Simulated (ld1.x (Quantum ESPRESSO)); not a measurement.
**Debugging a pseudopotential input (neptunium, ld1.x (Quantum ESPRESSO) 7.5)**

Command:

```bash
ld1.x < Np.in > Np.out
```

Input:

```
&input
   title='Np', zed=93., rel=1, dft='PZ', iswitch=3, beta=1.5,
   config='[Rn] 5f4 6d1 7s0.5 7p0',
   nld=4, rlderiv=4.45, eminld=-3.0, emaxld=5.0, deld=0.02
 /
 &inputp
   pseudotype=2, tm=.true., lloc=1,
   nlcc=.true., new_core_ps=.true., rcore=0.70,
   file_pseudopw='Np.UPF', file_wfcaegen='ae.wfc', file_wfcncgen='nc.wfc', file_beta='beta', file_chi='chi'
 /
4
7S  1  0   0.50   0.00  3.25  3.25  0.0
6D  3  2   1.00   0.00  4.10  4.10  0.0
5F  4  3   4.00   0.00  1.05  1.05  0.0
7P  2  1   0.00   0.00  3.60  3.60  0.0
 &test
   configts(1)='5f4 6d1 7s0.5 7p0'
 /
```

This is an input that runs to its end, with one change: mixing beta=1.5. The unchanged file is no sound one. Note: ghost state, extra bound levels that the all-electron valence spectrum of the same l lacks: s at -7.7 eV. A true bound ghost makes a file unfit for plane-wave use.

Task: How does the run end?

Result: The program stops in the test that follows the generation: "run_pseudo: Errors in PS-KS equation".

```
     s(5S/5S) =  1.000000  <r> =   0.6521  <r2> =    0.4753  r(max) =   0.6172
     s(5P/5P) =  1.000000  <r> =   0.7353  <r2> =    0.6067  r(max) =   0.6907
     s(4D/4D) =  1.000000  <r> =   0.3522  <r2> =    0.1427  r(max) =   0.3222
     s(6S/6S) =  1.000000  <r> =   1.4337  <r2> =    2.2958  r(max) =   1.3066
     s(5D/5D) =  1.000000  <r> =   0.8617  <r2> =    0.8432  r(max) =   0.7826
     s(4F/4F) =  1.000000  <r> =   0.3474  <r2> =    0.1411  r(max) =   0.2808
     s(6P/6P) =  1.000000  <r> =   1.7733  <r2> =    3.5366  r(max) =   1.5760
     s(5F/5F) =  1.000000  <r> =   1.3883  <r2> =    2.3829  r(max) =   1.0176
     s(6D/6D) =  1.000000  <r> =   2.7970  <r2> =    9.0137  r(max) =   2.2931
     s(7S/7S) =  1.000000  <r> =   3.5435  <r2> =   13.9920  r(max) =   3.1737
     s(7P/7P) =  1.000000  <r> =   4.6027  <r2> =   23.6237  r(max) =   4.1783

     ------------------------ End of All-electron run ------------------------

     --------------------- Generating NC pseudopotential ---------------------

      Generating local pot.: lloc=1, matching radius rcloc =   3.6000

      Computing core charge for nlcc:

       r > 0.71 : true rho core
      Core charge pseudized with two Bessel functions
      Integrated core pseudo-charge :  37.16

      Wfc   7S  rcut= 3.214  Using Troullier-Martins method

      Wfc   6D  rcut= 4.126  Using Troullier-Martins method

      Wfc   5F  rcut= 1.043  Using Troullier-Martins method

     ------------------- End of pseudopotential generation -------------------

     Computing logarithmic derivative in   4.47573

 %%%%%%%%%%%%%%%%%%%%%%%%%%%%%%%%%%%%%%%%%%%%%%%%%%%%%%%%%%%%%%%%%%%%%%%%%%%%%%
     Error in routine run_pseudo (1):
     Errors in PS-KS equation
 %%%%%%%%%%%%%%%%%%%%%%%%%%%%%%%%%%%%%%%%%%%%%%%%%%%%%%%%%%%%%%%%%%%%%%%%%%%%%%

     stopping ...
```

Cost: of two timed runs behind this (1 unconverged or failed), the shorter lasted 0.74 s of wall time and the longer 3.9 s, on one thread (processor not recorded).
